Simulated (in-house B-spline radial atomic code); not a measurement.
Orbital energies and mean radii along the 74-electron series, configuration 1s2 2s2 2p6 3s2 3p6 3d10 4s2 4p6 4d10 4f14 5s2 5p6 5d3/2(4) 5d5/2(2). The effective charge is n√(-2ε), a non-relativistic measure. Computed with an all-electron radial atomic-structure program (B-spline basis): Dirac-Hartree-Fock, jj configuration that fills j = l - 1/2 first, finite nuclei.

| ion | Z | energy of 5d5/2 (Eh) | mean radius of 5d5/2 (bohr) | energy of 4f5/2 (Eh) | mean radius of 4f5/2 (bohr) | energy of 5p1/2 (Eh) | mean radius of 5p1/2 (bohr) | energy of 5d3/2 (Eh) | mean radius of 5d3/2 (bohr) | effective charge of 5d5/2 |
| --- | --- | --- | --- | --- | --- | --- | --- | --- | --- | --- |
| U18+ | 92 | -15.821 | 0.81448 | -28.163 | 0.34824 | -22.408 | 0.67714 | -16.221 | 0.79487 | 28.126 |
| Np19+ | 93 | ? | ? | ? | ? | ? | ? | ? | ? | ? |
| Pu20+ | 94 | -18.493 | 0.77218 | -32.525 | 0.33392 | -25.805 | 0.64484 | -18.963 | 0.75328 | 30.408 |
| Am21+ | 95 | -19.893 | 0.75283 | -34.804 | 0.32722 | -27.589 | 0.62972 | -20.401 | 0.73422 | 31.538 |
| Cm22+ | 96 | -21.335 | 0.73453 | -37.148 | 0.32081 | -29.431 | 0.61523 | -21.883 | 0.71619 | 32.661 |
| Bk23+ | 97 | -22.82 | 0.7172 | -39.558 | 0.31466 | -31.331 | 0.60132 | -23.409 | 0.6991 | 33.779 |
| Cf24+ | 98 | -24.347 | 0.70075 | -42.032 | 0.30875 | -33.291 | 0.58795 | -24.981 | 0.68286 | 34.891 |
| Es25+ | 99 | -25.916 | 0.6851 | -44.571 | 0.30308 | -35.311 | 0.57508 | -26.596 | 0.66741 | 35.997 |
| Fm26+ | 100 | -27.527 | 0.6702 | -47.175 | 0.29762 | -37.391 | 0.56269 | -28.256 | 0.65268 | 37.099 |
| Md27+ | 101 | -29.18 | 0.656 | -49.842 | 0.29236 | -39.534 | 0.55074 | -29.96 | 0.63862 | 38.197 |
| No28+ | 102 | -30.875 | 0.64242 | -52.574 | 0.2873 | -41.739 | 0.5392 | -31.708 | 0.62519 | 39.291 |
| Lr29+ | 103 | -32.612 | 0.62945 | -55.369 | 0.28241 | -44.008 | 0.52805 | -33.501 | 0.61233 | 40.381 |
| Rf30+ | 104 | ? | ? | ? | ? | ? | ? | ? | ? | ? |
| Db31+ | 105 | -36.21 | 0.60511 | -61.152 | 0.27314 | -48.741 | 0.50682 | -37.219 | 0.58819 | 42.55 |
| Sg32+ | 106 | ? | ? | ? | ? | ? | ? | ? | ? | ? |
| Bh33+ | 107 | -39.975 | 0.58269 | -67.188 | 0.26448 | -53.743 | 0.48689 | -41.114 | 0.56594 | 44.707 |
| Hs34+ | 108 | -41.919 | 0.57213 | -70.301 | 0.26036 | -56.348 | 0.47736 | -43.128 | 0.55544 | 45.782 |

**Question.** Fill in the row of Np19+.

**Answer.** energy of 5d5/2 (Eh): -17.136; mean radius of 5d5/2 (bohr): 0.79269; energy of 4f5/2 (Eh): -30.311; mean radius of 4f5/2 (bohr): 0.34092; energy of 5p1/2 (Eh): -24.078; mean radius of 5p1/2 (bohr): 0.66062; energy of 5d3/2 (Eh): -17.57; mean radius of 5d3/2 (bohr): 0.77345; effective charge of 5d5/2: 29.271.

**Question.** Fill in the row of Rf30+.

**Answer.** energy of 5d5/2 (Eh): -34.39; mean radius of 5d5/2 (bohr): 0.61702; energy of 4f5/2 (Eh): -58.229; mean radius of 4f5/2 (bohr): 0.2777; energy of 5p1/2 (Eh): -46.341; mean radius of 5p1/2 (bohr): 0.51727; energy of 5d3/2 (Eh): -35.338; mean radius of 5d3/2 (bohr): 0.60001; effective charge of 5d5/2: 41.467.

**Question.** Fill in the row of Sg32+.

**Answer.** energy of 5d5/2 (Eh): -38.072; mean radius of 5d5/2 (bohr): 0.59367; energy of 4f5/2 (Eh): -64.138; mean radius of 4f5/2 (bohr): 0.26874; energy of 5p1/2 (Eh): -51.207; mean radius of 5p1/2 (bohr): 0.4967; energy of 5d3/2 (Eh): -39.144; mean radius of 5d3/2 (bohr): 0.57684; effective charge of 5d5/2: 43.63.

**Question.** How does the screening of 5d5/2 change?

**Answer.** Z less the effective charge goes from 63.87 at Z = 92 to 62.22 at Z = 108; as the effective charge is taken from the energy by the non-relativistic formula, relativistic binding enters this too.

Time and hardware: 17 timed runs behind this took 0.72 to 3.2 s of wall time each (median 1.1 s), on one thread (processor not recorded).
